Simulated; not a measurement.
Valence configurations of Bk+ (all share [Rn]). Calculated with a radial shooting solver on a logarithmic mesh with Libxc functionals: scalar-relativistic Kohn-Sham, r2SCAN, spin-polarised, spherical densities, finite nucleus; open shells are filled with parallel spins first (spin-orbit coupling, left out, can overturn this in heavy ions); meta-GGA in the generalised Kohn-Sham scheme; Fermi nuclear charge, rms radius 5.82 fm (estimated from 0.836 A^(1/3) + 0.57 fm). Energies are relative to 5f9 7s1; eigenvalues in eV for spin up.

valence,E (eV),moment (Bohr magnetons),e(5f),e(6d),e(7p),e(7s)
5f9 7s1,0.000,6,-11.446,-,-,-9.756
5f8 6d1 7s1,1.603,8,-15.756,-8.396,-,-10.752
5f8 7s1 7p1,4.464,8,-18.743,-,-7.173,-12.273
5f8 7s2,0.981,6,-17.403,-,-,-10.885
5f8 7s1.5 7p0.5,3.024,7,-18.143,-,-6.632,-11.655
5f7.5 7s1.5 7p1,6.960,8,-21.990,-,-7.511,-12.881
5f9 7p1,4.221,6,-13.040,-,-6.225,-
5f10,2.929,4,-6.592,-,-,-
5f8.5 7p1.5,6.282,7,-16.571,-,-7.064,-
5f9 6d1,2.716,6,-10.339,-6.130,-,-

NIST lists [Rn] 5f9 7s1 as the ground configuration; this level of theory agrees among the configurations tried. The energies are those of spherical high-spin densities, not of single terms.

Time and hardware: 10 timed runs behind this took 0.34 to 0.39 s of wall time each (median 0.37 s), on one thread (processor not recorded).
